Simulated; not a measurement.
Several starts with the same atoms were relaxed. ZrH2Cl. Multiplicity 2 throughout.

Calculation: PBE-D3(BJ)/def2-TZVP with def2 ECPs, unrestricted.

```csv
,start,first stationary point,final structure,point group,ΔE (kcal/mol)
A,trigonal planar,first-order saddle (C2v; trigonal planar; against the end: another conformation or arrangement),"same bonds, pyramidal, angles summing to 347°",Cs,0.0
B,"pyramidal, angles summing to 284°",minimum,"same bonds, pyramidal, angles summing to 347°",Cs,0.0
C,"T-shaped, trans H/H",first-order saddle (C2v; trigonal planar; against the end: another conformation or arrangement),"same bonds, pyramidal, angles summing to 347°",Cs,0.0
D,"T-shaped, trans Cl/H",first-order saddle (C2v; trigonal planar; against the end: another conformation or arrangement),"same bonds, pyramidal, angles summing to 347°",Cs,0.0
```

A symmetric start tends to keep its symmetry and may stop on a saddle point; such points were followed down their imaginary modes. ΔE is the electronic energy of the final structure above the lowest one found. Bonds are judged by distance (1.2 times the sum of covalent radii, 1.32 for bridging hydrogen, 1.5 where pieces are held stiffly; atoms across a flat four-ring of two O, N, S or halogen bridges, and doubly bridged s-block atoms, are not joined). An optimiser finds the nearest stationary point, so a lower structure may exist.
Spin–orbit coupling is left out, which matters for heavy atoms. The multiplicity was held at 2; other spin states were not compared, and one may lie lower.
